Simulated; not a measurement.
Ra4+, configuration [Kr] 4d10 4f14 5s2 5p5 5d10 6s2 6p5 (not the ground configuration). All-electron calculation, scalar-relativistic Kohn-Sham, r2SCAN, spin-polarised, spherical densities, finite nucleus; open shells are filled with parallel spins first (spin-orbit coupling, left out, can overturn this in heavy ions); meta-GGA in the generalised Kohn-Sham scheme; Fermi nuclear charge, rms radius 5.7211 fm. Program: a radial shooting solver on a logarithmic mesh with Libxc functionals. Some entries of the table are withheld. Estimate them.

orbital,occ.,eigenvalue (hartree),<1/r> (bohr^-1)
1s up,1,-3832.686,113.5
1s down,1,-3832.671,113.5
2s up,1,-707.1329,26.74
2s down,1,-707.1291,26.74
2p up,3,-596.2709,22.83
2p down,3,-596.2616,22.83
3s up,1,-177.2707,9.899
3s down,1,-177.2655,9.898
3p up,3,-146.0031,8.783
3p down,3,-145.9962,8.782
3d up,5,-116.8803,8.179
3d down,5,-116.8724,8.179
4s up,1,-45.14110,4.293
4s down,1,-45.12750,4.292
4p up,3,-34.86722,3.820
4p down,3,-34.85467,3.820
4d up,5,-23.82019,3.446
4d down,5,-23.80599,3.446
4f up,7,-11.90170,3.088
4f down,7,-11.88516,3.089
5s up,1,-10.77886,1.893
5s down,1,-10.70679,1.893
5p up,3,-7.68246,1.646
5p down,2,-7.61512,1.644
5d up,5,-4.22625,1.352
5d down,5,-4.17171,1.348
6s up,1,-2.73160,(1)
6s down,1,-2.68922,(2)
6p up,3,-1.94494,0.6821
6p down,2,-1.90116,0.6812

Answer. 
(1) 6s up <1/r> (bohr^-1): 0.8186
(2) 6s down <1/r> (bohr^-1): 0.8203

Timing: the run behind this took 0.19 s on one thread (processor not recorded).
